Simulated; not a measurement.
The numbers below are computed, except where a source is named.
Np+, configuration [Rn] 5f4 7s2 (not the ground configuration). Code: a radial shooting solver on a logarithmic mesh with Libxc functionals. Model: Dirac Kohn-Sham, PBE, spin-unpolarised, spherical densities, point nucleus; open shells fill j = l - 1/2 first.

Normalised radial functions P(r) = r R(r) (large component), r in bohr:

r,5d3/2
0.001012,0.0001
0.001393,0.0002
0.001903,0.0003
0.002621,0.0006
0.003609,0.0013
0.004931,0.0027
0.00679,0.0058
0.009276,0.0120
0.01277,0.0252
0.01745,0.0509
0.02403,0.1003
0.0331,0.1853
0.04522,0.3062
0.06227,0.4415
0.08507,0.4975
0.1172,0.3357
0.1613,-0.1119
0.2204,-0.5979
0.3035,-0.6399
0.4147,0.0133
0.5711,0.9191
0.7864,1.2686
1.074,0.9194
1.48,0.3900
2.021,0.0982
2.784,0.0122
3.803,0.0007
5.237,0.0000
7.212,0.0000
9.853,0.0000

5d3/2: eigenvalue -116.41 eV, 2 radial nodes at r = 0.151, 0.413 bohr, <r> = 0.847 bohr, 90 % of the charge inside 1.23 bohr.

The run behind this needed 0.21 s of wall time on one thread (processor not recorded).
